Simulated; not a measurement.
Program: an electronic-structure code.

Input file:

```yaml
accuracy: low
crystal:
  lattice:
    - [7.67918, 0.0, 0.0]
    - [0.0, 7.67918, 0.0]
    - [0.0, 0.0, 19.2555]
  atoms:
    - { symbol: H, position: [0.409392, 0.0, 0.0519332] }
    - { symbol: H, position: [0.090608, 0.0, 0.0519332] }
    - { symbol: H, position: [0.909392, 0.0, 0.0519332] }
    - { symbol: H, position: [0.590608, 0.0, 0.0519332] }
    - { symbol: H, position: [0.409392, 0.5, 0.0519332] }
    - { symbol: H, position: [0.090608, 0.5, 0.0519332] }
    - { symbol: H, position: [0.909392, 0.5, 0.0519332] }
    - { symbol: H, position: [0.590608, 0.5, 0.0519332] }
    - { symbol: Si, position: [0.25, 0.0, 0.0968814] }
    - { symbol: Si, position: [0.75, 0.0, 0.0968814] }
    - { symbol: Si, position: [0.25, 0.5, 0.0968814] }
    - { symbol: Si, position: [0.75, 0.5, 0.0968814] }
    - { symbol: Si, position: [0.25, 0.25, 0.1673807] }
    - { symbol: Si, position: [0.75, 0.25, 0.1673807] }
    - { symbol: Si, position: [0.25, 0.75, 0.1673807] }
    - { symbol: Si, position: [0.75, 0.75, 0.1673807] }
    - { symbol: Si, position: [0.0, 0.25, 0.2378801] }
    - { symbol: Si, position: [0.5, 0.25, 0.2378801] }
    - { symbol: Si, position: [0.0, 0.75, 0.2378801] }
    - { symbol: Si, position: [0.5, 0.75, 0.2378801] }
    - { symbol: Si, position: [0.0, 0.0, 0.3083794] }
    - { symbol: Si, position: [0.5, 0.0, 0.3083794] }
    - { symbol: Si, position: [0.0, 0.5, 0.3083794] }
    - { symbol: Si, position: [0.5, 0.5, 0.3083794] }
    - { symbol: Si, position: [0.25, 0.0969069, 0.3768014] }
    - { symbol: Si, position: [0.75, 0.0969069, 0.3768014] }
    - { symbol: Si, position: [0.25, 0.4030931, 0.3581055] }
    - { symbol: Si, position: [0.75, 0.4030931, 0.3581055] }
    - { symbol: B, position: [-0.0090085, 0.0921305, 0.6347897] }
    - { symbol: Cl, position: [-0.2238146, 0.0200204, 0.6483442] }
    - { symbol: Cl, position: [0.1608419, -0.0578365, 0.6483442] }
    - { symbol: Cl, position: [0.0359472, 0.3142077, 0.6483442] }
basis:
  ecutwfc: 420.0
kpoints:
  mp_grid: { grid: [1, 1, 1] }
hamiltonian:
  xc: lda
  pseudopotentials: { kind: paw, paw: { folder: soft_1 } }
scf:
  occupations: { method: fermi_dirac, width: 0.05 }
  lower_state_search: "off"
  max_iter: 69
md:
  timestep: 0.5
  n_steps: 25
  ensemble: nve
  initial_velocities: zero
  seed: 500826
  initial_site_velocities:
    - { site: 28, velocity: [0.0, 0.0, -0.004058] }
    - { site: 29, velocity: [0.0, 0.0, -0.004058] }
    - { site: 30, velocity: [0.0, 0.0, -0.004058] }
    - { site: 31, velocity: [0.0, 0.0, -0.004058] }
  constraints: [{ sites: [0, 1, 2, 3, 4, 5, 6, 7, 8, 9, 10, 11] }]
  temperature: 30000.0
```

Run as:

```bash
$ dft run input.yaml --threads 1 --pin off --max-ram 3072MiB --backend cpu --events-out ev --progress --plain --runs-dir out
```

**Question.** Does this input run?

**Answer.** The program refused the input.

```
Error: invalid value for `md.temperature`: is set but nothing consumes it — an nve run with initial_velocities: zero has no temperature; set ensemble: nvt_langevin / nvt_nose_hoover / npt_langevin, or initial_velocities: maxwell_boltzmann, or drop the field
```

Time and hardware: the LDA dynamics run behind this (32 atoms in its input) lasted 0.02 s of wall time on one thread of Arm Neoverse V2. The host was shared with other jobs. The program was a development build.
